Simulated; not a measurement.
`[GeH3][SiH]1CO1` + `CN1C=C1` → `[GeH3][N]1C=C1` + `C[SiH]1CO1`  (formal exchange of groups at a Ge–Si bond)

Isolated molecules relaxed with PBE0-D4/def2-TZVP; ΔE leaves out vibrations. CCSD(T)/CBS adds triple-zeta CCSD(T) − MP2 to the extrapolated MP2 energy (def2 sets, frozen cores). DFT in def2-TZVPP. For Ge outer-core shells are correlated without core-valence functions, which leaves a few kJ/mol of doubt a bond. Scalar relativity is left out up to krypton.

CCSD(T)/CBS gives -0.39 eV.

(1) Another level gave -0.36 eV. Which?
A. ωB97X-V/def2-TZVPP
B. ωB97M-V/def2-TZVPP
C. PBE-D4/def2-TZVPP
D. SCS-MP2/def2-TZVPP

Largest T1 diagnostic among the species: 0.014.

Results:

(1) A. ωB97X-V -0.36, SCS-MP2/def2-TZVPP -0.45, PBE-D4 -0.27, ωB97M-V -0.41 eV.

CCSD(T)/CBS has its own doubt, a few kJ/mol and more with outer-core shells, so smaller differences from it don't rank the levels.

Wall times of runs on species here: PBE0-D4/def2-TZVP vibrational analysis (3 runs), 80 s to 2.4 min each. They ran on 2 threads of Arm Neoverse V2. Shared hosts; development build.
